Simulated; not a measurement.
`[CH3][Sn]([F])([F])[SH]` → fluoromethane + `[F][Sn][SH]` at 700 K and 1 bar (stannylene formation by 1,1-elimination).

Gas-phase electronic energies from the program, PBE0-D4/def2-TZVP geometries. CCSD(T)/CBS adds triple-zeta CCSD(T) − MP2 to the extrapolated MP2 energy (def2 sets, frozen cores). This one scheme is used for every species. Elements past krypton have def2 core potentials. For Sn outer-core shells are correlated without core-valence functions, which leaves a few kJ/mol of doubt a bond. One conformer a species, not always the lowest.

```json
{"species": "`[CH3][Sn]([F])([F])[SH]`", "CCSD(T)/CBS energy (Eh)": "-851.95646", "H − E (kJ/mol)": "211.7", "S (J/(mol·K))": "524.8"}
{"species": "`CF`", "CCSD(T)/CBS energy (Eh)": "-139.63461", "H − E (kJ/mol)": "133.6", "S (J/(mol·K))": "263.9"}
{"species": "`[F][Sn][SH]`", "CCSD(T)/CBS energy (Eh)": "-712.27458", "H − E (kJ/mol)": "70.5", "S (J/(mol·K))": "366.4"}
```

H − E and S are ideal-gas, rigid-rotor, harmonic terms from PBE0-D4/def2-TZVP, for one conformer and one mirror image of each species. 1 Eh = 2625.50 kJ/mol, R = 8.31446 J/(mol·K).

Task: By hand: ΔE, ΔH, ΔS and ΔG.

Result: ΔE = (-139.63461) + (-712.27458) − (-851.95646) = 0.04727 Eh = 124.1 kJ/mol. Δ(H − E) = 133.6 + 70.5 − 211.7 = -7.6, so ΔH = 116.5 kJ/mol. ΔS = 263.9 + 366.4 − 524.8 = 105.5 J/(mol·K). ΔG = 116.5 − 700 × (105.5)/1000 = 42.7 kJ/mol.

Task: By hand: the equilibrium constant, and the temperature at which ΔG would vanish if ΔH and ΔS stayed fixed.

Result: log₁₀ K = −ΔG/(RT ln 10) = -3.2. ΔG = 0 at ΔH/ΔS = 1104 K.

The number of gas molecules changes by +1, which sets the sign of ΔS. A doubt of 5 kJ/mol in ΔE shifts log₁₀ K by 0.4 here. Other conformers and mirror images would add mixing entropy, several J/(mol·K) or more a flexible species. Modes under 60 cm⁻¹, often nearly free rotors, make the harmonic entropy too high. These are equilibria of isolated gas molecules and say nothing of rates. Largest T1 diagnostic: 0.016 (customary marks: 0.02 for closed shells, 0.045 for open ones).

Wall times of runs on species here (4 to 9 atoms): PBE0-D4/def2-TZVP relaxation (3 runs), 4.1 s to 3.1 min each; PBE0-D4/def2-TZVP vibrational analysis (3 runs), 7.5 s to 2.4 min each. They ran on 2 to 4 threads of AMD EPYC 9R45 (where recorded). Some hosts were shared with other jobs. The program was a development build.
